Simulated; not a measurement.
Values are calculated unless marked as measured or tabulated.
Sm IV, configuration [Xe] 4f4 5f1 (not the ground configuration).

Code: a radial shooting solver on a logarithmic mesh with Libxc functionals. Model: Dirac Kohn-Sham, SOGGA, spin-unpolarised, spherical densities, finite nucleus; open shells fill j = l - 1/2 first; Fermi nuclear charge, rms radius 5.0819 fm.

Energy parts (hartree):
part                       energy
total                 -10427.2153
kinetic                11304.9644
electron-nucleus      -25460.0491
Hartree                 3958.3937
exchange-correlation    -230.5244

Orbitals (lengths in bohr, moments of r in powers of bohr; <r^-3> diverges for s and p1/2):
[
 {"orbital": "1s1/2", "occ.": "2", "eigenvalue (hartree)": "-1714.341", "<r^-3>": "-", "<1/r>": "68.79"},
 {"orbital": "2s1/2", "occ.": "2", "eigenvalue (hartree)": "-281.4106", "<r^-3>": "-", "<1/r>": "16.35"},
 {"orbital": "2p1/2", "occ.": "2", "eigenvalue (hartree)": "-266.8638", "<r^-3>": "-", "<1/r>": "16.33"},
 {"orbital": "2p3/2", "occ.": "4", "eigenvalue (hartree)": "-244.7283", "<r^-3>": "8883", "<1/r>": "14.56"},
 {"orbital": "3s1/2", "occ.": "2", "eigenvalue (hartree)": "-62.99773", "<r^-3>": "-", "<1/r>": "5.940"},
 {"orbital": "3p1/2", "occ.": "2", "eigenvalue (hartree)": "-56.73101", "<r^-3>": "-", "<1/r>": "5.856"},
 {"orbital": "3p3/2", "occ.": "4", "eigenvalue (hartree)": "-52.25097", "<r^-3>": "1854", "<1/r>": "5.409"},
 {"orbital": "3d3/2", "occ.": "4", "eigenvalue (hartree)": "-41.36332", "<r^-3>": "309.1", "<1/r>": "5.284"},
 {"orbital": "3d5/2", "occ.": "6", "eigenvalue (hartree)": "-40.39051", "<r^-3>": "277.0", "<1/r>": "5.172"},
 {"orbital": "4s1/2", "occ.": "2", "eigenvalue (hartree)": "-13.83942", "<r^-3>": "-", "<1/r>": "2.486"},
 {"orbital": "4p1/2", "occ.": "2", "eigenvalue (hartree)": "-11.43122", "<r^-3>": "-", "<1/r>": "2.382"},
 {"orbital": "4p3/2", "occ.": "4", "eigenvalue (hartree)": "-10.43499", "<r^-3>": "413.4", "<1/r>": "2.232"},
 {"orbital": "4d3/2", "occ.": "4", "eigenvalue (hartree)": "-6.46169", "<r^-3>": "58.49", "<1/r>": "2.019"},
 {"orbital": "4d5/2", "occ.": "6", "eigenvalue (hartree)": "-6.28174", "<r^-3>": "51.80", "<1/r>": "1.982"},
 {"orbital": "5s1/2", "occ.": "2", "eigenvalue (hartree)": "-2.92977", "<r^-3>": "-", "<1/r>": "0.9937"},
 {"orbital": "5p1/2", "occ.": "2", "eigenvalue (hartree)": "-2.23118", "<r^-3>": "-", "<1/r>": "0.8953"},
 {"orbital": "5p3/2", "occ.": "4", "eigenvalue (hartree)": "-2.07189", "<r^-3>": "65.90", "<1/r>": "0.8454"},
 {"orbital": "4f5/2", "occ.": "4", "eigenvalue (hartree)": "-1.64424", "<r^-3>": "7.491", "<1/r>": "1.507"},
 {"orbital": "4f7/2", "occ.": "0", "eigenvalue (hartree)": "-1.62013", "<r^-3>": "7.270", "<1/r>": "1.493"},
 {"orbital": "5d3/2", "occ.": "0", "eigenvalue (hartree)": "-1.10792", "<r^-3>": "6.133", "<1/r>": "0.6383"},
 {"orbital": "5d5/2", "occ.": "0", "eigenvalue (hartree)": "-1.08928", "<r^-3>": "5.424", "<1/r>": "0.6282"},
 {"orbital": "6s1/2", "occ.": "0", "eigenvalue (hartree)": "-0.92194", "<r^-3>": "-", "<1/r>": "0.4208"},
 {"orbital": "5f5/2", "occ.": "1", "eigenvalue (hartree)": "-0.42999", "<r^-3>": "0.2718", "<1/r>": "0.2955"},
 {"orbital": "5f7/2", "occ.": "0", "eigenvalue (hartree)": "-0.42915", "<r^-3>": "0.2688", "<1/r>": "0.2948"}
]

The highest occupied level is 5f5/2 at -11.701 eV. The configuration is held as typed, so some empty levels lie below it. The density falls to 0.001 e/bohr^3 at r = 4.49 bohr.

The run behind this took 0.15 s (wall time) on one thread (processor not recorded).
